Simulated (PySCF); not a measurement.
A mixed set of molecules.

All values: PBE0/def2-SVPD (PySCF) at GFN2-xTB geometries, gas phase, one conformer each. Core orbitals are frozen in the response; Δα² is half the sum of the squared differences of the principal polarisabilities.

Question: Rank by polarisability anisotropy Δα, highest first.
A. `[CH3:1][CH2:2][C@H:3]1[CH2:4][CH2:5][CH2:6][SiH2:7]1` with C1–C2–C3–C4 175°, C2–C3–C4–C5 165°, C3–C4–C5–C6 -52°, C4–C5–C6–Si7 37°, C5–C6–Si7–C3 -12°
B. `FC(F)(C=C1C=C1)F`
C. `N#C[C@@]12CC=C[C@]1(C#N)C2`
D. `[CH2:1]=[C:2]([C:3]#[N:4])[C:5](=[CH2:6])[C:7](=[CH2:8])[C:9]#[N:10]` with C1–C2–C5–C6 -147°, C2–C5–C7–C8 33°
E. `[CH:1]#[C:2]/[C:3]([F:4])=[C:5](\[F:6])[CH2:7][F:8]` with C3–C5–C7–F8 93°

Answer: E (8.00 Å³), D (6.98 Å³), B (5.09 Å³), C (4.33 Å³), A (3.29 Å³).

Question: Rank by dipole moment, lowest first.
A. `[CH2:1]=[C:2]([C:3]#[N:4])[C:5](=[CH2:6])[C:7](=[CH2:8])[C:9]#[N:10]` with C1–C2–C5–C6 -147°, C2–C5–C7–C8 33°
B. `[CH:1]#[C:2]/[C:3]([F:4])=[C:5](\[F:6])[CH2:7][F:8]` with C3–C5–C7–F8 93°
C. `N#C[C@@]12CC=C[C@]1(C#N)C2`
D. `FC(F)(F)C=C1C=C1`
E. `[CH2:1]=[CH:2][CH2:3]/[P:4]=[C:5](/[CH3:6])[F:7]` with C1–C2–C3–P4 -114°, C2–C3–P4–C5 79°

Answer: E (0.69 D), B (1.87 D), A (3.34 D), D (4.88 D), C (6.70 D).

Question: Rank by mean static polarisability, lowest first.
A. `FC(F)(C=C1C=C1)F`
B. `C#C/C(F)=C(\F)CF`
C. `C=C(C#N)C(=C)C(=C)C#N`
D. `C=CC/P=C(/C)F`
E. `N#C[C@@]12CC=C[C@]1(C#N)C2`
F. `C1C[SiH2][C@H](C1)CC`

Answer: A (8.77 Å³), B (9.66 Å³), D (13.29 Å³), E (13.54 Å³), F (14.20 Å³), C (15.12 Å³).

All values together:

| SMILES | formula | μ (D) | HOMO (eV) | LUMO (eV) | α (Å³) | Δα (Å³) | electrons | α per electron (Å³) |
| --- | --- | --- | --- | --- | --- | --- | --- | --- |
| FC(F)(F)C=C1C=C1 | C5H3F3 | 4.88 | -7.03 | -1.29 | 8.77 | 5.09 | 60 | 0.146 |
| C#C/C(F)=C(\F)CF | C5H3F3 | 1.87 | -7.54 | -1.67 | 9.66 | 8.00 | 60 | 0.161 |
| C=C(C#N)C(=C)C(=C)C#N | C8H6N2 | 3.34 | -7.73 | -2.33 | 15.12 | 6.98 | 68 | 0.222 |
| N#C[C@@]12CC=C[C@]1(C#N)C2 | C8H6N2 | 6.70 | -8.02 | -1.00 | 13.54 | 4.33 | 68 | 0.199 |
| CC[C@H]1CCC[SiH2]1 | C6H14Si | 0.61 | -7.71 | 0.60 | 14.20 | 3.29 | 64 | 0.222 |
| C=CC/P=C(/C)F | C5H8FP | 0.69 | -6.80 | -1.33 | 13.29 | 5.15 | 62 | 0.214 |

Conformers: `[CH:1]#[C:2]/[C:3]([F:4])=[C:5](\[F:6])[CH2:7][F:8]` with C3–C5–C7–F8 93°; `[CH2:1]=[C:2]([C:3]#[N:4])[C:5](=[CH2:6])[C:7](=[CH2:8])[C:9]#[N:10]` with C1–C2–C5–C6 -147°, C2–C5–C7–C8 33°; `[CH3:1][CH2:2][C@H:3]1[CH2:4][CH2:5][CH2:6][SiH2:7]1` with C1–C2–C3–C4 175°, C2–C3–C4–C5 165°, C3–C4–C5–C6 -52°, C4–C5–C6–Si7 37°, C5–C6–Si7–C3 -12°; `[CH2:1]=[CH:2][CH2:3]/[P:4]=[C:5](/[CH3:6])[F:7]` with C1–C2–C3–P4 -114°, C2–C3–P4–C5 79°.

Run times: 6 timed runs behind this (TDDFT PBE0/def2-SVPD; inputs of 11 to 21 atoms) took 20 to 96 s of wall time each (median 38 s), on one thread of various Arm Neoverse and Intel Xeon processors. The hosts were shared with other jobs, which can slow a run.
